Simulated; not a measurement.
Values are calculated unless marked as measured or tabulated.
Species: Rn72+. Configuration: [Ne] 3s2 3p2.

Level of theory: non-relativistic Kohn-Sham, TPSS, spin-polarised, spherical densities, point nucleus; open shells are filled with parallel spins first (spin-orbit coupling, left out, can overturn this in heavy ions); meta-GGA in the generalised Kohn-Sham scheme; relativity is left out, which matters for an element this heavy (a radial shooting solver on a logarithmic mesh with Libxc functionals).

Energy parts (eV):
part                      energy
total                 -418226.23
kinetic                418209.67
electron-nucleus      -864610.53
Hartree                 32692.95
exchange-correlation    -4518.32

Orbitals (lengths in bohr, moments of r in powers of bohr; r(90%) holds 90 % of the orbital's charge):
| orbital | occ. | eigenvalue (eV) | r(90%) | <r^2> | <r> |
|---|---|---|---|---|---|
| 1s up | 1 | -93684.02 | 0.0312 | 0.0004129 | 0.01758 |
| 1s down | 1 | -93675.20 | 0.0312 | 0.0004129 | 0.01758 |
| 2s up | 1 | -20948.51 | 0.111 | 0.006204 | 0.07285 |
| 2s down | 1 | -20943.03 | 0.111 | 0.006198 | 0.07282 |
| 2p up | 3 | -20504.17 | 0.0988 | 0.004553 | 0.06145 |
| 2p down | 3 | -20495.18 | 0.0987 | 0.004552 | 0.06144 |
| 3s up | 1 | -8776.219 | 0.245 | 0.03278 | 0.1699 |
| 3s down | 1 | -8742.274 | 0.246 | 0.03287 | 0.1702 |
| 3p up | 2 | -8606.941 | 0.235 | 0.02942 | 0.1599 |
| 3p down | 0 | -8572.703 | 0.236 | 0.02948 | 0.1600 |
| 3d up | 0 | -8352.974 | 0.207 | 0.02151 | 0.1369 |
| 3d down | 0 | -8326.628 | 0.207 | 0.02148 | 0.1368 |
| 4s up | 0 | -4781.462 | 0.434 | 0.1075 | 0.3093 |
| 4s down | 0 | -4770.797 | 0.434 | 0.1078 | 0.3097 |

The highest occupied level is 3p up at -8606.9 eV. Summed over all electrons, <r^2> = 0.1650 bohr^2, which gives a Langevin (diamagnetic) susceptibility term of -0.131 x 10^-6 cm^3/mol.

The calculation behind this needed 0.12 s of wall time on one thread (processor not recorded).
